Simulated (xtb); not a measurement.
Cl₅Nb, singlet, geometry from GFN2-xTB (such geometries of metal compounds can be far from the true shape).

Input for xtb:
```
$ xtb mol.xyz --gfn 0 --hess --json

# file mol.xyz
6

Nb     0.00000000     0.00000000     0.00000000
Cl     1.85789039    -0.39583951    -1.21898392
Cl     0.99260993    -0.98374584     1.83231779
Cl    -0.99260993     0.98374584    -1.83231779
Cl    -1.65217834    -1.53614236     0.07029074
Cl    -0.20571205     1.93198187     1.14869318
```

Q: What does this run give for the zero-point energy, harmonic frequencies (imaginary ones negative), partial charges in atom order?

A: 
```json
{
 "zero_point_energy": "2.5 kcal/mol (xtb counts the two small imaginary modes as real here; the GFN2-xTB geometry was not relaxed with GFN0-xTB and is no minimum of it)",
 "harmonic frequencies (imaginary ones negative)": "-18, -18, 107, 107, 109, 123, 123, 173, 221, 235, 255, 255 cm⁻¹",
 "partial_charges_in_atom_order": "Nb1 0.50, Cl2 -0.10, Cl3 -0.09, Cl4 -0.09, Cl5 -0.10, Cl6 -0.10"
}
```
